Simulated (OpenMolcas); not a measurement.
Ni2+ with 6 ligands (cyanide (C-bound)) in octahedral coordination (Oh) at 2.07 Å. A charge of +0.667 e stands 2.8 Å behind each ligand. Ligand basis ANO-RCC-VDZP.

```yaml
Program: OpenMolcas 26.06
Method: "SS-CASPT2, IPEA 0.25 Eh, imaginary shift 0.1 Eh (closed shells correlated: 3s 3p and the ligand valence shells)"
Basis: ANO-RCC-VTZP [6s5p3d2f1g]
Scalar_Hamiltonian: DKH2, point nucleus
Active_space: 8 electrons in 5 orbitals (3d)
State_averaging: 2S+1 = 3 even, 10 roots; 2S+1 = 1 even, 15 roots
Spin-orbit_coupling: state interaction with AMFI integrals over the reference wave functions
```

**Question.** What is the spin-free ground state (labels of O, the rotations of Oh)?

**Answer.** 3A2, 1-fold in its orbital part, 100 % from free-ion F terms; it has the highest spin that d8 allows.

**Question.** Where is the first state of the same spin?

**Answer.** 3T2 at 17100 cm-1 above the ground state.

**Question.** What are the lowest two levels with spin-orbit coupling?

**Answer.** A 3-fold level T2, then a 2-fold level E 11080 cm-1 above it. Their leading multiplicities are 3 (100 %) and 1 (98 %).

**Question.** What is χT at 300 K, and how does it compare with the textbook value?

**Answer.** The lowest level has 2S+1 = 3, for which the spin-only value is χT = S(S+1) / 2 = 1.000 cm3 K/mol (g = 2). The computed 1.166 at 300 K differs by +0.166, through orbital momentum, spin-orbit coupling and any other state in reach.

Roots that are degenerate in the reference are averaged as groups; the widest CASPT2 spread within a group is 1200 cm-1 (the 3-fold group of multiplicity 3 near 17100 cm-1 above the lowest state of its run). Shifts and gaps below about the spread of the groups concerned are not significant. Over all roots computed the reference weight is 0.55 to 0.56; a low but even weight reflects the number of correlated electrons. A single d shell leaves out the double-shell effect, which counts most for late 3d ions, where the CASPT2 field can be off either way by tens of per cent. Ligand-to-metal charge-transfer states are missing. With cyanide B can be far above the real value. These CASPT2 states fit no ligand-field parameters well, so their order and spin gaps are uncertain. With no ligand orbital active B as a rule stays too high, so bands that hang on it stand too high and its fall with covalency is understated. With one d shell and no ligand orbital active, 10Dq can be off by tens of per cent for divalent 3d ions, low with halides held by bare charges and at times high in hosts, and the orbital part of g and χT goes as 1/10Dq. No π* orbital is active, which lowers the field, and the bond length is a model value, so 10Dq can be off either way by tens of per cent, and charge-transfer states below the high d-d states are missing. Free-ion shares, where given, are those of the reference states; single-state CASPT2 does not remix them. No measured value stands beside these numbers; the geometry was imposed, not optimised, and the real ion may take another.

Timing: the OpenMolcas run behind this (13 atoms in its input) took 7.2 min of wall time on one thread of Arm Neoverse V1. The command was `OMP_NUM_THREADS=1 MOLCAS_MEM=2457 MOLCAS_PROJECT=a pymolcas a.inp > a.log`. The machine was shared, so the time is rough.
